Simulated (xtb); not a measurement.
xtb input (GFN2-xTB):

```bash
xtb mol.xyz --gfn 2 --sp --chrg 1 --uhf 0
```
mol.xyz:
```
1

Cu     0.00000000     0.00000000     0.00000000
```

Output:

```
           -------------------------------------------------
          |                Calculation Setup                |
           -------------------------------------------------

           -------------------------------------------------
          |                 G F N 2 - x T B                 |
           -------------------------------------------------

        Reference                      10.1021/acs.jctc.8b01176
      * Hamiltonian:
        H0-scaling (s, p, d)           1.850000    2.230000    2.230000
        zeta-weighting                 0.500000
      * Dispersion:
        s8                             2.700000
        a1                             0.520000
        a2                             5.000000
        s9                             5.000000
      * Repulsion:
        kExp                           1.500000    1.000000
        rExp                           1.000000
      * Coulomb:
        alpha                          2.000000
        third order                    shell-resolved
        anisotropic                    true
        a3                             3.000000
        a5                             4.000000
        cn-shift                       1.200000
        cn-exp                         4.000000
        max-rad                        5.000000

          ...................................................
          :                      SETUP                      :
          :.................................................:
          :  # basis functions                  10          :
          :  # atomic orbitals                   9          :
          :  # shells                            3          :
          :  # electrons                        10          :
          :  max. iterations                   250          :
          :  Hamiltonian                  GFN2-xTB          :
          :  restarted?                      false          :
          :  GBSA solvation                  false          :
          :  PC potential                    false          :
          :  electronic temp.          300.0000000     K    :
          :  accuracy                    1.0000000          :
          :  -> integral cutoff          0.2500000E+02      :
          :  -> integral neglect         0.1000000E-07      :
          :  -> SCF convergence          0.1000000E-05 Eh   :
          :  -> wf. convergence          0.1000000E-03 e    :
          :  Broyden damping             0.4000000          :
          :  net charge                          1          :
          :  unpaired electrons                  0          :
          ...................................................

 iter      E             dE          RMSdq      gap      omega  full diag
   1     -3.3754409 -0.337544E+01  0.129E+01    6.54       6.5  T
   2     -3.3754409  0.000000E+00  0.103E+01    6.34       6.3  T
   3     -3.3754409  0.000000E+00  0.792E+00    6.11       6.1  T
   4     -3.3754409  0.000000E+00  0.634E+00    5.92       5.9  T
   5     -3.3754409  0.000000E+00  0.507E+00    5.75       5.7  T
   6     -3.3754409  0.000000E+00  0.405E+00    5.60       5.6  T
   7     -3.3754409  0.000000E+00  0.324E+00    5.48       5.5  T
   8     -3.3754409  0.000000E+00  0.260E+00    5.37       5.4  T
   9     -3.3754409  0.000000E+00  0.208E+00    5.28       5.3  T
  10     -3.3754409  0.000000E+00  0.166E+00    5.21       5.2  T
  11     -3.3754409  0.000000E+00  0.133E+00    5.15       5.2  T
  12     -3.3754409  0.000000E+00  0.106E+00    5.10       5.1  T
  13     -3.3754409  0.000000E+00  0.850E-01    5.06       5.1  T
  14     -3.3754409  0.000000E+00  0.680E-01    5.03       5.0  T
  15     -3.3754409  0.000000E+00  0.544E-01    5.01       5.0  T
  16     -3.3754409  0.000000E+00  0.435E-01    4.99       5.0  T
  17     -3.3754409  0.000000E+00  0.348E-01    4.97       5.0  T
  18     -3.3754409  0.000000E+00  0.279E-01    4.96       5.0  T
  19     -3.3754409  0.000000E+00  0.223E-01    4.95       4.9  T
  20     -3.3754409  0.000000E+00  0.178E-01    4.94       4.9  T
  21     -3.3754409  0.000000E+00  0.143E-01    4.93       4.9  T
  22     -3.3754409  0.000000E+00  0.114E-01    4.93       4.9  T
  23     -3.3754409  0.000000E+00  0.913E-02    4.92       4.9  T
  24     -3.3754409  0.000000E+00  0.730E-02    4.92       4.9  T
  25     -3.3754409  0.000000E+00  0.584E-02    4.92       4.9  T
  26     -3.3754409  0.000000E+00  0.467E-02    4.91       4.9  T
  27     -3.3754409  0.000000E+00  0.374E-02    4.91       4.9  T
  28     -3.3754409  0.000000E+00  0.299E-02    4.91       4.9  T
  29     -3.3754409  0.000000E+00  0.239E-02    4.91       4.9  T
  30     -3.3754409  0.000000E+00  0.191E-02    4.91       4.9  T
  31     -3.3754409  0.000000E+00  0.153E-02    4.91       4.9  T
  32     -3.3754409  0.000000E+00  0.123E-02    4.91       4.9  T
  33     -3.3754409  0.000000E+00  0.980E-03    4.91       4.9  T
  34     -3.3754409  0.000000E+00  0.784E-03    4.91       4.9  T
  35     -3.3754409  0.000000E+00  0.627E-03    4.91       4.9  T
  36     -3.3754409  0.000000E+00  0.502E-03    4.91       4.9  T
  37     -3.3754409  0.000000E+00  0.402E-03    4.91       4.9  T
  38     -3.3754409  0.000000E+00  0.321E-03    4.91       4.9  T
  39     -3.3754409  0.000000E+00  0.257E-03    4.91       4.9  T
  40     -3.3754409  0.000000E+00  0.206E-03    4.91       4.9  T
  41     -3.3754409  0.000000E+00  0.164E-03    4.91       4.9  T
  42     -3.3754409  0.000000E+00  0.132E-03    4.91       4.9  T
  43     -3.3754409  0.000000E+00  0.105E-03    4.91       4.9  T
  44     -3.3754409  0.000000E+00  0.842E-04    4.91       4.9  T
  45     -3.3754409  0.000000E+00  0.674E-04    4.91       4.9  T

   *** convergence criteria satisfied after 45 iterations ***

         #    Occupation            Energy/Eh            Energy/eV
      -------------------------------------------------------------
         1        2.0000           -0.6876446             -18.7118
         2        2.0000           -0.6876446             -18.7118
         3        2.0000           -0.6876446             -18.7118
         4        2.0000           -0.6876446             -18.7118
         5        2.0000           -0.6876446             -18.7118 (HOMO)
         6                         -0.5073847             -13.8066 (LUMO)
         7                         -0.2934166              -7.9843
         8                         -0.2934166              -7.9843
         9                         -0.2934166              -7.9843
      -------------------------------------------------------------
                  HL-Gap            0.1802599 Eh            4.9051 eV
             Fermi-level           -0.5975147 Eh          -16.2592 eV

 SCC (total)                   0 d,  0 h,  0 min,  0.002 sec
 SCC setup                      ...        0 min,  0.000 sec (  5.085%)
 Dispersion                     ...        0 min,  0.000 sec (  1.168%)
 classical contributions        ...        0 min,  0.000 sec (  0.383%)
 integral evaluation            ...        0 min,  0.000 sec ( 10.627%)
 iterations                     ...        0 min,  0.001 sec ( 75.684%)
 molecular gradient             ...        0 min,  0.000 sec (  3.728%)
 printout                       ...        0 min,  0.000 sec (  2.940%)

         :::::::::::::::::::::::::::::::::::::::::::::::::::::
         ::                     SUMMARY                     ::
         :::::::::::::::::::::::::::::::::::::::::::::::::::::
         :: total energy              -3.375440939186 Eh    ::
         :: gradient norm              0.000000000000 Eh/a0 ::
         :: HOMO-LUMO gap              4.905121628753 eV    ::
         ::.................................................::
         :: SCC energy                -3.375440939186 Eh    ::
         :: -> isotropic ES            0.118151166667 Eh    ::
Note: The following floating-point exceptions are signalling: IEEE_DENORMAL
normal termination of xtb
         :: -> anisotropic ES          0.000000000000 Eh    ::
         :: -> anisotropic XC          0.000000000000 Eh    ::
         :: -> dispersion              0.000000000000 Eh    ::
         :: repulsion energy           0.000000000000 Eh    ::
         :: add. restraining           0.000000000000 Eh    ::
         :: total charge               1.000000000000 e     ::
         :::::::::::::::::::::::::::::::::::::::::::::::::::::

           -------------------------------------------------
          |                Property Printout                |
           -------------------------------------------------

    * Orbital Energies and Occupations

         #    Occupation            Energy/Eh            Energy/eV
      -------------------------------------------------------------
         1        2.0000           -0.6876446             -18.7118
         2        2.0000           -0.6876446             -18.7118
         3        2.0000           -0.6876446             -18.7118
         4        2.0000           -0.6876446             -18.7118
         5        2.0000           -0.6876446             -18.7118 (HOMO)
         6                         -0.5073847             -13.8066 (LUMO)
         7                         -0.2934166              -7.9843
         8                         -0.2934166              -7.9843
         9                         -0.2934166              -7.9843
      -------------------------------------------------------------
                  HL-Gap            0.1802599 Eh            4.9051 eV
             Fermi-level           -0.5975147 Eh          -16.2592 eV

     #   Z          covCN         q      C6AA      α(0)
     1  29 Cu       0.000     1.000   310.703    48.975

 Mol. C6AA /au·bohr⁶  :        310.703324
 Mol. C8AA /au·bohr⁸  :      25456.226068
 Mol. α(0) /au        :         48.975220

Wiberg/Mayer (AO) data.
largest (>0.10) Wiberg bond orders for each atom

 ---------------------------------------------------------------------------
     #   Z sym  total        # sym  WBO       # sym  WBO       # sym  WBO
 ---------------------------------------------------------------------------
     1  29 Cu   0.000
 ---------------------------------------------------------------------------

molecular dipole:
                 x           y           z       tot (Debye)
 q only:        0.000       0.000       0.000
   full:        0.000       0.000       0.000       0.000
molecular quadrupole (traceless):
                xx          xy          yy          xz          yz          zz
 q only:        0.000       0.000       0.000       0.000       0.000       0.000
  q+dip:        0.000       0.000       0.000       0.000       0.000       0.000
   full:        0.000       0.000       0.000       0.000       0.000       0.000

           -------------------------------------------------
          | TOTAL ENERGY               -3.375440939186 Eh   |
          | GRADIENT NORM               0.000000000000 Eh/α |
          | HOMO-LUMO GAP               4.905121628753 eV   |
           -------------------------------------------------

------------------------------------------------------------------------
------------------------------------------------------------------------
 total:
 SCF:
```
